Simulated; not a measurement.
Results of a calculation; reference values are marked as such.
Sg+, 105 electrons, occupied as [Rn] 5f14 6d1 7s2 7d2 (not the ground configuration).

Level of theory: scalar-relativistic Kohn-Sham, XLYP, spin-unpolarised, spherical densities, point nucleus (a radial shooting solver on a logarithmic mesh with Libxc functionals).

Energy parts (eV):
part                       energy
total                 -1103050.47
kinetic                1412708.82
electron-nucleus      -2896155.74
Hartree                 397204.95
exchange-correlation    -16808.50

Orbitals (lengths in bohr, moments of r in powers of bohr; r(max) is where P^2 peaks):
orbital,occ.,eigenvalue (eV),r(max),<r>
1s,2,-166578.0,0.006024,0.01081
2s,2,-33037.83,0.03795,0.04539
2p,6,-25622.76,0.03432,0.04466
3s,2,-8721.246,0.1090,0.1180
3p,6,-6728.633,0.1161,0.1263
3d,10,-5400.527,0.09577,0.1159
4s,2,-2421.163,0.2417,0.2524
4p,6,-1776.214,0.2667,0.2796
4d,10,-1270.142,0.2692,0.2887
4f,14,-778.7322,0.2283,0.2762
5s,2,-603.4066,0.4862,0.5045
5p,6,-393.0336,0.5516,0.5794
5d,10,-214.2856,0.6104,0.6617
6s,2,-112.3568,0.9942,1.074
6p,6,-60.7354,1.212,1.348
5f,14,-50.7151,0.7033,0.8581
7s,2,-21.5342,2.299,2.543
6d,1,-21.1353,1.635,1.949
7d,2,-4.6962,4.997,5.588

The highest occupied level is 7d at -4.696 eV. The density falls to 0.001 e/bohr^3 at r = 5.83 bohr. Summed over all electrons, <r^2> = 127.0 bohr^2, which gives a Langevin (diamagnetic) susceptibility term of -101 x 10^-6 cm^3/mol.

The run behind this needed 0.25 s of wall time on one thread (processor not recorded).
